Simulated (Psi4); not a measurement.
C4H12Ge, charge +2, singlet, geometry from GFN2-xTB of the parent state (a state made from the parent by changing its charge); B3LYP/STO-3G (Psi4).

The Psi4 input:
```
memory 2 GB

molecule {
2 1
Ge    1.19204730    0.56714476   -0.05754356
C    -0.14291499   -0.40813352    1.02478555
C    -1.47181421   -0.75171789    0.35417463
C    -1.27787032   -1.78595875   -0.74868490
C    -2.14060935    0.49817568   -0.20427519
H     2.47695911    0.63797260    0.70755841
H     1.51822983   -0.07475567   -1.36893037
H     0.79742154    1.98087734   -0.34754028
H    -0.33651492    0.20244411    1.91116398
H     0.32633876   -1.32831449    1.38212088
H    -2.13107858   -1.18576940    1.11818937
H    -0.64106043   -1.38068517   -1.53369694
H    -2.23428227   -2.05938865   -1.18936037
H    -0.81099573   -2.68634650   -0.35444740
H    -1.53940228    0.90778741   -1.01628749
H    -2.24171535    1.25754145    0.56886375
H    -3.13015973    0.26581165   -0.59224003
}

set {
  basis sto-3g
}

energy('b3lyp')
print_variables()
```

Output, abridged:

```
   => Loading Basis Set <=

    Name: STO-3G
    Role: ORBITAL
    Keyword: BASIS

         ---------------------------------------------------------
                                   SCF
               by Justin Turney, Rob Parrish, Andy Simmonett
                          and Daniel G. A. Smith
                              RKS Reference
         ---------------------------------------------------------

  ==> Geometry <==

    Molecular point group: c1
    Full point group: C1

    Geometry (in Angstrom), charge = 2, multiplicity = 1:

       Center              X                  Y                   Z               Mass
    ------------   -----------------  -----------------  -----------------  -----------------
         GE           1.044969863608     0.499521974969    -0.058574153313    73.921177761000
         C           -0.289992426392    -0.475756305031     1.023754956687    12.000000000000
         C           -1.618891646392    -0.819340675031     0.353144036687    12.000000000000
         C           -1.424947756392    -1.853581535031    -0.749715493313    12.000000000000
         C           -2.287686786392     0.430552894969    -0.205305783313    12.000000000000
         H            2.329881673608     0.570349814969     0.706527816687     1.007825032230
         H            1.371152393608    -0.142378455031    -1.369960963313     1.007825032230
         H            0.650344103608     1.913254554969    -0.348570873313     1.007825032230
         H           -0.483592356392     0.134821324969     1.910133386687     1.007825032230
         H            0.179261323608    -1.395937275031     1.381090286687     1.007825032230
         H           -2.278156016392    -1.253392185031     1.117158776687     1.007825032230
         H           -0.788137866392    -1.448307955031    -1.534727533313     1.007825032230
         H           -2.381359706392    -2.127011435031    -1.190390963313     1.007825032230
         H           -0.958073166392    -2.753969285031    -0.355477993313     1.007825032230
         H           -1.686479716392     0.840164624969    -1.017318083313     1.007825032230
         H           -2.388792786392     1.189918664969     0.567833156687     1.007825032230
         H           -3.277237166392     0.198188864969    -0.593270623313     1.007825032230

  Running in c1 symmetry.

  Rotational constants: A =      0.18005  B =      0.05336  C =      0.04989 [cm^-1]
  Rotational constants: A =   5397.76649  B =   1599.60083  C =   1495.79432 [MHz]
  Nuclear repulsion =  366.478278928297584

  Charge       = 2
  Multiplicity = 1
  Electrons    = 66
  Nalpha       = 33
  Nbeta        = 33

  ==> Algorithm <==

  SCF Algorithm Type is DF.
  DIIS enabled.
  MOM disabled.
  Fractional occupation disabled.
  Guess Type is SAD.
  Energy threshold   = 1.00e-06
  Density threshold  = 1.00e-06
  Integral threshold = 1.00e-12

  ==> Primary Basis <==

  Basis Set: STO-3G
    Blend: STO-3G
    Number of shells: 32
    Number of basis functions: 50
    Number of Cartesian functions: 51
    Spherical Harmonics?: true
    Max angular momentum: 2

  ==> DFT Potential <==

   => LibXC <=

    Version 7.1.2
    S. Lehtola, C. Steigemann, M. J. T. Oliveira, and M. A. L. Marques,  SoftwareX 7, 1–5 (2018) (10.1016/j.softx.2017.11.002)

   => Composite Functional: B3LYP <=

    B3LYP Hyb-GGA Exchange-Correlation Functional

    P. J. Stephens, F. J. Devlin, C. F. Chabalowski, and M. J. Frisch,  J. Phys. Chem. 98, 11623 (1994) (10.1021/j100096a001)

    Deriv               =              1
    GGA                 =           TRUE
    Meta                =          FALSE

    Exchange Hybrid     =           TRUE
    MP2 Hybrid          =          FALSE

   => Exchange Functionals <=

    0.0800   Slater exchange
    0.7200         Becke 88

   => Exact (HF) Exchange <=

    0.2000               HF

   => Correlation Functionals <=

    0.1900   Vosko, Wilk & Nusair (VWN5_RPA)
    0.8100   Lee, Yang & Parr

[...]
    Spherical Harmonics?: true
    Max angular momentum: 5

  Minimum eigenvalue in the overlap matrix is 1.9913110110E-01.
  Reciprocal condition number of the overlap matrix is 7.5723578749E-02.
    Using symmetric orthogonalization.

  ==> Pre-Iterations <==

  SCF Guess: Superposition of Atomic Densities via on-the-fly atomic UHF (no occupation information).

   -------------------------
    Irrep   Nso     Nmo
   -------------------------
     A         50      50
   -------------------------
    Total      50      50
   -------------------------

  ==> Iterations <==

                           Total Energy        Delta E     RMS |[F,P]|

   @DF-RKS iter SAD: -2206.27594504872650   -2.20628e+03   0.00000e+00
   @DF-RKS iter   1: -2209.18282950833145   -2.90688e+00   1.78258e-02 DIIS/ADIIS
   @DF-RKS iter   2: -2136.94368585918255    7.22391e+01   1.23710e-01 ADIIS
   @DF-RKS iter   3: -2207.27533543281515   -7.03316e+01   3.65302e-02 DIIS/ADIIS
   @DF-RKS iter   4: -2209.75254126291338   -2.47721e+00   8.59858e-03 DIIS/ADIIS
   @DF-RKS iter   5: -2209.73456440883865    1.79769e-02   7.69456e-03 DIIS/ADIIS
   @DF-RKS iter   6: -2209.88560497483923   -1.51041e-01   4.95677e-03 DIIS/ADIIS
   @DF-RKS iter   7: -2209.93882470764265   -5.32197e-02   1.06579e-03 DIIS/ADIIS
   @DF-RKS iter   8: -2209.94072892757094   -1.90422e-03   5.80308e-04 DIIS/ADIIS
   @DF-RKS iter   9: -2209.94143657396762   -7.07646e-04   2.20123e-04 DIIS/ADIIS
   @DF-RKS iter  10: -2209.94155273452270   -1.16161e-04   5.93021e-05 DIIS
   @DF-RKS iter  11: -2209.94157621703107   -2.34825e-05   5.97713e-05 DIIS
   @DF-RKS iter  12: -2209.94159217302786   -1.59560e-05   2.10945e-05 DIIS
   @DF-RKS iter  13: -2209.94159595378324   -3.78076e-06   4.88499e-06 DIIS
   @DF-RKS iter  14: -2209.94159622099642   -2.67213e-07   4.97910e-06 DIIS
   @DF-RKS iter  15: -2209.94159630846752   -8.74711e-08   1.43909e-06 DIIS
   @DF-RKS iter  16: -2209.94159632505898   -1.65915e-08   5.97410e-07 DIIS
  Energy and wave function converged.

  ==> Post-Iterations <==

   Electrons on quadrature grid:
      Ntotal   =   65.9998872957 ; deviation = -1.127e-04

    Orbital Energies [Eh]
    ---------------------

    Doubly Occupied:

[...]
    Virtual:

[...]
    Final Occupation by Irrep:
              A
    DOCC [    33 ]
    NA   [    33 ]
    NB   [    33 ]

  @DF-RKS Final Energy: -2209.94159632505898

   => Energetics <=

    Nuclear Repulsion Energy =            366.4782789282975841
    One-Electron Energy =               -3783.6915604467149024
    Two-Electron Energy =                1291.6866313686457488
    DFT Exchange-Correlation Energy =     -84.4149461752871417
    Empirical Dispersion Energy =           0.0000000000000000
    VV10 Nonlocal Energy =                  0.0000000000000000
    Total Energy =                      -2209.9415963250589812

Computation Completed

Properties will be evaluated at   0.000000,   0.000000,   0.000000 [a0]

Properties computed using the SCF density matrix

 Multipole Moments:

 ------------------------------------------------------------------------------------
     Multipole            Electronic (a.u.)      Nuclear  (a.u.)        Total (a.u.)
 ------------------------------------------------------------------------------------

 L = 1.  Multiply by 2.5417464519 to convert [e a0] to [Debye]
 Dipole X            :         17.4481143          -18.8996524           -1.4515381
 Dipole Y            :          7.8807085           -8.6896207           -0.8089123
 Dipole Z            :          0.4927265           -0.1324324            0.3602941
 Magnitude           :                                                    1.7003276

 ------------------------------------------------------------------------------------

  Variable Map:
  ----------------------------------------------------------------------------
[...]
  Array Variable Map:
  ----------------------------------------------------------------------------
[...]
[...]
```
